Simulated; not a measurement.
`CC(N)CO` + `N[SiH]([SiH3])Cl` → `CN[SiH]([SiH3])Cl` + `NCCO`  (substitution at a C–C bond)

Calculated with an electronic-structure code (gas phase, PBE0-D4/def2-TZVP geometries, no zero-point term in ΔE). CCSD(T)/CBS adds triple-zeta CCSD(T) − MP2 to the extrapolated MP2 energy (def2 sets, frozen cores). This one scheme is used for every species. DFT in def2-TZVPP. HSE06 is defined as in plane-wave codes. One conformer a species, not always the lowest.

`CC(N)CO`:

Z-matrix (Å, degrees):
```
C
C 1 1.516
H 1 1.092 2 110.6
H 1 1.092 2 110.5 3 -119.8
H 1 1.094 2 111.1 3 119.7
N 2 1.462 1 109.3 3 -179.7
C 2 1.526 1 111.8 3 62.4
H 2 1.101 1 108.7 3 -56.5
H 6 1.013 2 111.2 1 164.4
H 6 1.011 2 111.4 1 44.3
O 7 1.403 2 111.3 1 65.2
H 7 1.102 2 109.0 1 -172.3
H 7 1.093 2 110.2 1 -54.6
H 11 0.969 7 104.5 2 38.9
```

`N[SiH]([SiH3])Cl`:

Cartesian coordinates in Å:
```
N 0.489 1.719 0.032
Si 0.497 0.135 0.665
Si -1.010 -1.189 -0.532
Cl 2.338 -0.834 0.548
H 0.548 1.872 -0.962
H 0.920 2.473 0.543
H 0.210 0.243 2.115
H -0.888 -2.610 -0.116
H -0.697 -1.080 -1.984
H -2.407 -0.729 -0.309
```

`CN[SiH]([SiH3])Cl`:

```xyz
13

C     0.373    1.678   -0.807
N     0.930    0.345   -0.925
Si    0.139   -1.083   -0.446
Si   -0.689   -0.914    1.735
Cl   -1.521   -1.572   -1.615
H    -0.189    1.988   -1.695
H    -0.313    1.716    0.042
H     1.161    2.413   -0.622
H     1.627    0.264   -1.650
H     1.108   -2.189   -0.643
H    -1.341   -2.196    2.109
H     0.411   -0.628    2.695
H    -1.696    0.178    1.822
```

`NCCO`:

Cartesian coordinates in Å:
```
N 0.707 1.175 -0.651
C -0.289 0.122 -0.734
C -0.573 -0.424 0.642
O 0.614 -1.040 1.115
H 1.546 0.800 -0.225
H 0.959 1.505 -1.573
H -1.218 0.538 -1.136
H 0.000 -0.721 -1.382
H -0.871 0.403 1.299
H -1.396 -1.149 0.590
H 0.521 -1.211 2.054
```

```
    level  ΔE (kcal/mol)
  ωB97X-V           12.8
  ωB97M-V           13.4
    HSE06           12.9
CAM-B3LYP           12.4
```

Problem. What does CCSD(T)/CBS give? (Best estimate.)

Solution. The calculation gave: +13.4 kcal/mol. The listed levels differ from it by -0.6, 0.0, -0.5, -1.0 kcal/mol.

Largest T1 diagnostic among the species: 0.011.

Leaving LDA and LC-ωPBE aside and taking each functional with its dispersion term where it has one, the values, not all of them listed here, spread over 2.2 kcal/mol, from BLYP-D4 to B97M-V. LDA lies +2.2 kcal/mol from PBE without D4. In def2-TZVPP, CCSD(T) changes the Hartree–Fock value by +2.7 kcal/mol (the triples alone add +0.4 kcal/mol) and MP2 changes it by +3.4 kcal/mol.

CCSD(T)/CBS has its own doubt, a few kJ/mol and more with outer-core shells, so smaller differences from it don't rank the levels.

Wall times of runs on species here (10 to 14 atoms): BLYP-D4/def2-TZVPP single point (4 runs), 2.4 to 7 s each; LC-wPBE/def2-TZVPP single point (3 runs), 3.1 to 7 s each; wB97X-V/def2-TZVPP single point (4 runs), 7 to 18 s each; B97M-V/def2-TZVPP single point (4 runs), 12 to 23 s each; PBE0-D4/def2-TZVP relaxation (4 runs), 32 to 79 s each; PBE0-D4/def2-TZVP vibrational analysis (4 runs), 3.3 to 6.6 min each. They ran on 2 to 4 threads of Arm Neoverse V2 or Intel Xeon Platinum 8581C (where recorded). Some hosts were shared, so the times are rough. The program was a development build.
